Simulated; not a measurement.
# Telling isomers of CH5AlSe apart by their spectra

These gas-phase data were calculated for one isomer of CH5AlSe at PBE0-D3(BJ)/def2-SVP (harmonic, unscaled wavenumbers; equilibrium rotational constants with average atomic masses):

| Property | Result |
| --- | --- |
| rotational constants | 9.877, 3.555, 2.659 GHz |
| all wavenumbers above 1500 cm⁻¹ | 3206, 3204, 3081, 1957, 1930 |
| dipole moment | 1.38 D (PBE0/def2-TZVPD) |

Candidates:

(1) `[CH3][AlH][SeH]`, a singlet
(2) `C[Se][AlH2]`, a singlet

Which candidate do the data belong to?

Candidate (2). 2 modes lie between 1700 and 2050 cm⁻¹, one for each Al–H bond, while (1) has 1.

The same quantities for all candidates:

|  | rotational constants (GHz) | wavenumbers above 1500 cm⁻¹ | dipole (D) | E above the lowest, PBE0-D3(BJ)/def2-SVP (kcal/mol) |
| --- | --- | --- | --- | --- |
| (1) | 18.02, 2.126, 1.924 | 3164, 3139, 3046, 2451, 1944 | 1.64 | 0.0 |
| (2) | 9.877, 3.555, 2.659 | 3206, 3204, 3081, 1957, 1930 | 1.38 | 14.1 |

Harmonic stretches to hydrogen usually lie a few per cent above observed fundamentals. Each candidate is one conformer. Programs: an electronic-structure code.

Timing: 6 timed runs behind this (inputs of 8 atoms) needed 15 s to 4.1 min of wall time each (median 3 min), on 2 threads of AMD EPYC (Zen 3). Launch command: `dft run input.yaml --threads 2 --pin off --max-ram 4350MiB --events-out events.jsonl --progress --plain --runs-dir runs`. The hosts were shared with other jobs. The program was a development build.
